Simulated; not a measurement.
Results of a calculation; reference values are marked as such.
Exchange energies: the exact (Fock) value of the Kohn-Sham orbitals and density-functional approximations, in hartree. Species: Tc [Kr] 4d5 5s2; Li2+ 1s1; Mn [Ar] 3d5 4s2; C5+ 1s1; U32+ [Kr] 4d10 4f14. Code: a radial shooting solver on a logarithmic mesh with Libxc functionals. Model: non-relativistic Kohn-Sham, r2SCAN, spin-polarised, spherical densities, point nucleus; meta-GGA in the generalised Kohn-Sham scheme. Every spin shell is full or empty, so the densities are truly spherical. Functionals are evaluated on that one density, not self-consistently.

exact: Tc -124.339; Li2+ -0.935491; Mn -50.9188; C5+ -1.87302; U32+ -397.761
LDA: Tc -117.92; Li2+ -0.80268; Mn -47.636; C5+ -1.6068; U32+ -381.80
B88: Tc -124.39; Li2+ -0.92789; Mn -51.028; C5+ -1.8572; U32+ -397.31
PBE: Tc -123.82; Li2+ -0.91653; Mn -50.776; C5+ -1.8344; U32+ -395.65
PBEsol: Tc -121.37; Li2+ -0.87671; Mn -49.500; C5+ -1.7548; U32+ -389.94
AM05: Tc -118.39; Li2+ -0.83271; Mn -47.973; C5+ -1.6669; U32+ -382.89
G96: Tc -124.75; Li2+ -0.93212; Mn -51.113; C5+ -1.8658; U32+ -398.97
APBE: Tc -124.79; Li2+ -0.93092; Mn -51.276; C5+ -1.8631; U32+ -397.94
revTPSS: Tc -123.25; Li2+ -0.93575; Mn -50.663; C5+ -1.8733; U32+ -393.56
r2SCAN: Tc -124.26; Li2+ -0.93582; Mn -50.979; C5+ -1.8733; U32+ -396.43
TASK: Tc -121.43; Li2+ -0.93582; Mn -49.526; C5+ -1.8733; U32+ -390.76

Timing: 5 timed runs behind this needed 0.06 to 0.28 s of wall time each (median 0.2 s), on one thread (processor not recorded).
